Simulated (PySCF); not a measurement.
# Finite-field polarisability of P⁻ (phosphorus, charge -1)

[Ne] 3s2 3p4, high-spin 3P determinant. All numbers are calculated (PySCF 2.14, scalar relativity by spin-free X2C-1e, in dyall-av3z). Frozen: [Ne]. Energy changes in a uniform field (μhartree):

```tsv
axis	F (au)	HF	MP2	CCSD	CCSD(T)
x	0.0019	-95.186	-102.290	-102.686	-104.985
x	0.0038	-381.014	-409.512	-411.130	-420.358
y	0.0014	-101.397	-109.448	-109.205	-112.921
y	0.0028	-407.653	-436.846	-437.846	-452.316
```

By symmetry the remaining axis equals x.

**Question.** Derive α along x at CCSD(T) from the two fields.

**Answer.** With ΔE = −αF²/2 − γF⁴/24, α = −(16 ΔE(F) − ΔE(2F))/(6F²) = 58.14 bohr³.

**Question.** And the mean polarisability at each level?

**Answer.** The components xx, yy, zz at CCSD(T) are 58.14, 115.2, 58.14, the third axis being equal by symmetry to one of the two computed. Means: HF 69.58, MP2 75.02, CCSD 75.03, CCSD(T) 77.15 bohr³.

The polarisability of an anion needs two sets of diffuse s and p functions; this basis lacks them, so these values show the method and not the converged property.

Cost: the PySCF run behind this took 34 s of wall time on one thread of Arm Neoverse V2. The host was shared, so the time is rough. Work shared with other runs, such as the integrals, isn't counted.
